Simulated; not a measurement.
All-electron atom: neutral thorium in [Rn] 6d2 7s2. Calculated with a radial shooting solver on a logarithmic mesh with Libxc functionals: scalar-relativistic Kohn-Sham, PBE, spin-polarised, spherical densities, finite nucleus; open shells are filled with parallel spins first (spin-orbit coupling, left out, can overturn this in heavy ions); Fermi nuclear charge, rms radius 5.7848 fm.

Unscreened Slater integrals over Kohn-Sham orbitals (hartree). They are taken over the spin-up orbitals.

integral      value
F0(6d,6d)   0.29216
F2(6d,6d)   0.15140
F4(6d,6d)  0.099637
F0(6d,7s)   0.24843
G2(6d,7s)  0.095709
F0(6d,6p)   0.35012
F2(6d,6p)   0.15774
G1(6d,6p)   0.16419
G3(6d,6p)   0.10278
F0(6d,6s)   0.36348
G2(6d,6s)  0.077646
F0(7s,7s)   0.22482
F0(7s,6p)   0.27582
G1(7s,6p)  0.026625
F0(7s,6s)   0.28204
G0(7s,6s)  0.011407
F0(6p,6p)   0.47759
F2(6p,6p)   0.26115
F0(6p,6s)   0.52064
G1(6p,6s)   0.32607
F0(6s,6s)   0.58391

Derived for the open shells (J is the average intra-shell exchange parameter used in DFT+U). 6d: Racah B = F2/49 - 5 F4/441 = 0.001960 hartree, C = 35 F4/441 = 0.007908 hartree, C/B = 4.03, F4/F2 = 0.658, J = (F2 + F4)/14 = 0.01793 hartree.

Time and hardware: the run behind this took 0.3 s of wall time on one thread (processor not recorded).
